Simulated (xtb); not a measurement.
MoO3 (SMILES [O]=[Mo](=[O])=[O]), singlet, at a GFN2-xTB geometry (such geometries of metal compounds can be far from the true shape).

Here is a job for xtb.
```
$ xtb mol.xyz --gfn 2 --etemp 3000 --json

# file mol.xyz
4

Mo    -0.00000000     0.00000000    -0.00000000
O     -1.13052664    -1.19505018    -0.09977712
O     -0.10130963     1.31480846    -0.98853729
O      1.23183628    -0.11975828     1.08831441
```

**Question.** Give the dipole moment at the level xtb 6.7.1 with GFN2-xTB.

**Answer.** 0.00 D, by the symmetry of this planar geometry. The true molecule is pyramidal and has a dipole.

**Question.** What total energy (a free energy at this electronic temperature) does GFN2-xTB give?

**Answer.** -14.2241 Eh

**Question.** Predict the partial charges in atom order from GFN2-xTB.

**Answer.** Mo1 1.17, O2 -0.39, O3 -0.39, O4 -0.39

**Question.** Estimate the HOMO-LUMO gap that GFN2-xTB returns for this input.

**Answer.** 0.54 eV. It lies between partly filled levels: at this electronic temperature the LUMO holds 0.73 electrons, so it is no gap of a closed-shell molecule.
